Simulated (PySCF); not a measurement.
Order these species by their calculated properties.

Species are written as SMILES; each is one conformer at its optimised geometry, gas phase, non-relativistic unless stated. Electronic properties by PySCF.

Dipoles, sizes and rotational constants follow the conformer. The torsions of the flexible species, by atom-mapped SMILES:
- `[PH2:1][c:2]1[cH:3][cH:4][cH:5][cH:6][c:7]1[PH2:8]`: H–P1–C2–C3 96°, H–P1–C2–C3 3°, H–P8–C7–C6 3°, H–P8–C7–C6 96°
- `[CH2:1]=[CH:2][CH:3]([CH:4]=[CH2:5])[NH:6][CH:7]=[O:8]`: C1–C2–C3–C4 -114°, C2–C3–C4–C5 117°, C2–C3–N6–C7 -124°, C3–N6–C7–O8 0°
- `[CH3:1][CH2:2][CH2:3][CH2:4][NH2:5]`: C1–C2–C3–C4 177°, C2–C3–C4–N5 66°, H–N5–C4–C3 -63°, H–N5–C4–C3 56°
- `[N:1]#[C:2][CH2:3][Si@@H:4]([Cl:5])[CH2:6][CH2:7][Cl:8]`: C2–C3–Si4–Cl5 -174°, C3–Si4–C6–C7 -23°, Si4–C6–C7–Cl8 -56°
- `[CH3:1][C:2]1=[CH:3][C@H:4]([NH:5][CH:6]=[O:7])[CH2:8]1`: C3–C4–N5–C6 136°, C4–N5–C6–O7 0°

The conformers of `O=CNC1CC=CC1` and `C=CC1=C[P@@H](=S)CC1` aren't listed.

(1) Rank by lowest triplet excitation (Tamm–Dancoff), highest first (TDA CAM-B3LYP/def2-SVPD at GFN2-xTB geometries).
A. `N#CC[Si@@H](Cl)CCCl`
B. `C=CC(C=C)NC=O`
C. `CCCCN`
D. `PC1=CC=CC=C1P`
E. `CC1=C[P@H](=S)C(C)=C1`

(2) Give the two extremes of that set in kJ/mol.

(3) Rank by static isotropic polarisability, lowest first (CAM-B3LYP/def2-SVPD at GFN2-xTB geometries).
A. `S=[P@H]1CCC(C=C)=C1`
B. `O=CNC1CC=CC1`
C. `C=CC(C=C)NC=O`
D. `N#CC[Si@@H](Cl)CCCl`
E. `c1(ccccc1P)P`
F. `CC1=C[P@H](=S)C(C)=C1`
G. `CCCCN`

(4) Give the two extremes of that set as polarisability volumes in Å³.

(5) Rank by HOMO energy, highest first (CAM-B3LYP/def2-SVPD at GFN2-xTB geometries).
A. `O=CNC1CC=CC1`
B. `CCCCN`
C. `N#CC[Si@@H](Cl)CCCl`
D. `c1(P)c(P)cccc1`
E. `C(=O)NC(C=C)C=C`

(6) By how much do the two ends of that ranking differ?

(7) Rank by HOMO–LUMO gap, highest first (CAM-B3LYP/def2-SVPD at GFN2-xTB geometries).
A. `C=CC(C=C)NC=O`
B. `PC1=CC=CC=C1P`
C. `CCCCN`
D. `CC1=C[P@H](=S)C(C)=C1`
E. `N#CC[Si@@H](Cl)CCCl`
F. `O=CNC1CC=CC1`

(8) Rank by smallest rotational constant, highest first (GFN2-xTB).
A. `Pc1ccccc1P`
B. `C=CC(C=C)NC=O`
C. `CCCCN`
D. `N(C=O)[C@@H]1CC(C)=C1`
E. `ClCC[Si@H](Cl)CC#N`

(9) By how much do the two ends of that ranking differ?

(10) Rank by dipole moment, lowest first (CAM-B3LYP/def2-SVPD at GFN2-xTB geometries).
A. `N#CC[Si@@H](Cl)CCCl`
B. `C=CC(C=C)NC=O`
C. `Pc1ccccc1P`
D. `CC1=C[P@H](=S)C(C)=C1`

## Answers

(1) A (6.38 eV), C (6.03 eV), B (4.32 eV), D (3.83 eV), E (2.66 eV).

(2) `CC1=C[P@H](=S)C(C)=C1`: 257 kJ/mol; `N#CC[Si@@H](Cl)CCCl`: 615 kJ/mol.

(3) G (59.8 au), B (78.4 au), C (84.1 au), D (99.6 au), F (114.9 au), E (119.1 au), A (121.1 au).

(4) `CCCCN`: 8.85 Å³; `C=CC1=C[P@@H](=S)CC1`: 17.95 Å³.

(5) D (-7.65 eV), B (-8.22 eV), A (-8.70 eV), E (-8.87 eV), C (-10.04 eV).

(6) By 2.39 eV, between `Pc1ccccc1P` and `N#CC[Si@@H](Cl)CCCl`.

(7) E (10.86 eV), F (9.80 eV), C (9.62 eV), A (9.46 eV), B (7.91 eV), D (6.91 eV).

(8) C (2.158 GHz), B (1.150 GHz), D (0.946 GHz), A (0.832 GHz), E (0.694 GHz).

(9) By 1.464 GHz, between `CCCCN` and `N#CC[Si@@H](Cl)CCCl`.

(10) C (1.48 D), A (2.13 D), B (3.89 D), D (5.18 D).

Timing: 8 timed runs behind this (inputs of 15 to 17 atoms) took 23 s to 2.4 min of wall time each (median 65 s), on one thread of various Arm Neoverse and Intel Xeon processors (where recorded). Some hosts were shared with other jobs, which can slow a run.
